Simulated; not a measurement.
Reactions of `[F][GaH][SeH]`.

Calculated with an electronic-structure code (gas phase, PBE0-D4/def2-TZVP geometries, no zero-point term in ΔE). CCSD(T)/CBS is the MP2 limit (def2-TZVPP, def2-QZVPP) plus CCSD(T) − MP2 in def2-TZVPP, frozen cores. This one scheme is used for every species. DFT in def2-TZVPP. For Ga, Se outer-core shells are correlated without core-valence functions, which leaves a few kJ/mol of doubt a bond. Scalar relativity is left out up to krypton. Each species was taken in one conformer, which may not be the lowest.

```tsv
reaction	PBE0-D4 (kcal/mol)	CCSD(T)/CBS(def2) (kcal/mol)
`[F][GaH][SeH]` + `OC[SiH2]F` → `[F][GaH][F]` + `OC[SiH2][SeH]`	20.9	22.0
`[F][GaH][SeH]` + `OC1=C(F)C1` → `[F][Ga]([F])[SeH]` + `OC1=CC1`	-41.3	-45.2
`[F][GaH][SeH]` + `CCCCC(C)CC` → `[CH3][Ga]([F])[SeH]` + `CCCC(C)CC`	-10.6	-11.4
`[F][GaH][SeH]` + H–F → `[F][GaH][F]` + H₂Se	6.3	6.0
`[F][GaH][SeH]` + H₂O → `[OH][GaH][SeH]` + H–F	7.3	6.4
`[F][GaH][SeH]` + NH₃ → `[NH2][GaH][SeH]` + H–F	11.4	9.6
`[F][GaH][SeH]` + `CCl` → `Cl[CH2][GaH][SeH]` + H–F	24.3	23.2
`[F][GaH][SeH]` + `[SiH3][CH2][GaH2]` → `[F][GaH][GaH2]` + `[SiH3]C[SeH]`	27.3	28.6
`[F][GaH][SeH]` + `C=CF` → `C=C(F)[SeH]` + `[F][GaH2]`	36.6	37.5
```

Largest T1 diagnostic: 0.015, for `[F][GaH][F]`.

Wall-clock times of runs on species here: PBE0-D4/def2-TZVP vibrational analysis (21 runs), 0.8 s to 4.2 min each. They ran on 2 to 4 threads of various AMD EPYC, Arm Neoverse and Intel Xeon processors (where recorded), plus one NVIDIA H100 GPU for one of the runs. Some shared hosts and GPUs; development build.
